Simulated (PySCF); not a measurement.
This PySCF input asks for the NMR shieldings of SMILES C#CC(=C)C[N](CC)[GaH][F], C7H11FGaN; the geometry comes from GFN2-xTB.

```python
import basis_set_exchange as bse
import numpy as np
from pyscf import gto, dft
from pyscf.prop import nmr

atoms = """
C     4.103357    0.216631   -0.122855
C     2.947170    0.535088   -0.044951
C     1.581654    0.877077    0.078224
C     1.032266    1.889928   -0.617616
C     0.751831    0.014429    0.988587
N    -0.584378   -0.108001    0.435232
C    -1.467012   -0.937129    1.234721
C    -2.788293   -1.113376    0.506400
Ga   -0.594878    0.003487   -1.453735
F    -1.855944    1.019180   -2.107035
H     5.115407   -0.050517   -0.202749
H     1.631783    2.505193   -1.272505
H     0.028346    2.229683   -0.385826
H     0.695763    0.485205    1.983248
H     1.251081   -0.960723    1.124420
H    -1.643509   -0.439331    2.199371
H    -1.016166   -1.920788    1.450814
H    -3.200803   -0.133699    0.264046
H    -2.616516   -1.653495   -0.432969
H    -3.500897   -1.670202    1.109893
H     0.120819   -0.771698   -2.580484
"""
names = dict.fromkeys(["C", "N", "Ga", "F", "H"], "pcSseg-1")
basis = {el: gto.basis.parse(bse.get_basis(n, elements=[el], fmt="nwchem")) for el, n in names.items()}
mol = gto.M(atom=atoms, basis=basis, charge=0, verbose=0)
mf = dft.RKS(mol, xc="PBE0")
mf.grids.level = 2
mf.grids.alignment = dft.numint.BLKSIZE   # the property module wants whole blocks of grid points
mf.conv_tol = 1e-9
mf.kernel()

calc = nmr.RKS(mf)   # GIAO
C = mf.mo_coeff
Co = C[:, mf.mo_occ > 0]
resp = mf.gen_response(singlet=True, hermi=2)
def vind(x):   # induced exchange potential for any number of trial vectors
    d = np.einsum("pi,xij,qj->xpq", C, 2 * x.reshape(-1, C.shape[1], Co.shape[1]), Co, optimize=True)
    return np.einsum("xpq,pi,qj->xij", resp(d - d.transpose(0, 2, 1)), C, Co, optimize=True).ravel()
mo1, _ = nmr.rhf.solve_mo1(calc, with_cphf=vind)
sigma = calc.kernel(mo1)
for i, s in enumerate(sigma):   # ppm
    w = np.linalg.eigvalsh((s + s.T) / 2)
    print("%2d %-2s iso %8.1f  s11 %8.1f  s22 %8.1f  s33 %8.1f" % (i, mol.atom_pure_symbol(i), w.mean(), *w))
```

Question: Give the expected output.

Answer: 
```
 0 C  iso     87.2  s11     35.6  s22     43.4  s33    182.7
 1 C  iso     99.9  s11     -7.4  s22      4.8  s33    302.1
 2 C  iso     24.7  s11   -103.0  s22     21.5  s33    155.5
 3 C  iso     58.4  s11    -63.3  s22     69.1  s33    169.3
 4 C  iso    124.0  s11    108.5  s22    110.8  s33    152.8
 5 N  iso    176.5  s11    103.1  s22    192.5  s33    234.1
 6 C  iso    134.7  s11    114.4  s22    121.7  s33    168.2
 7 C  iso    165.7  s11    149.7  s22    164.2  s33    183.1
 8 Ga iso   1449.7  s11   1273.1  s22   1413.0  s33   1662.9
 9 F  iso    316.2  s11    211.2  s22    355.1  s33    382.4
10 H  iso     28.2  s11     24.7  s22     24.9  s33     35.2
11 H  iso     25.7  s11     22.0  s22     25.6  s33     29.5
12 H  iso     24.2  s11     18.9  s22     23.6  s33     30.0
13 H  iso     27.7  s11     24.2  s22     25.8  s33     33.3
14 H  iso     27.8  s11     24.4  s22     26.0  s33     32.9
15 H  iso     28.6  s11     24.4  s22     26.6  s33     34.8
16 H  iso     28.9  s11     24.6  s22     27.1  s33     34.9
17 H  iso     29.7  s11     25.3  s22     29.5  s33     34.3
18 H  iso     30.8  s11     26.7  s22     30.9  s33     34.7
19 H  iso     30.1  s11     25.6  s22     27.0  s33     37.8
20 H  iso     26.2  s11     19.5  s22     21.1  s33     38.0
```

These numbers come from an equivalent density-fitted implementation of the same equations, which agrees with the script to about 0.01 ppm for H and up to a few tenths of a ppm for heavy atoms, so last digits may differ.

Relativistic effects, spin–orbit coupling among them, are left out; they matter for Ga and for the light atoms bonded to it.

Size and cost of the density-fitted run: 249 basis functions, 2.4 min wall time on 1 thread of an Arm Neoverse N1, shared host; peak memory 1.1 GiB.
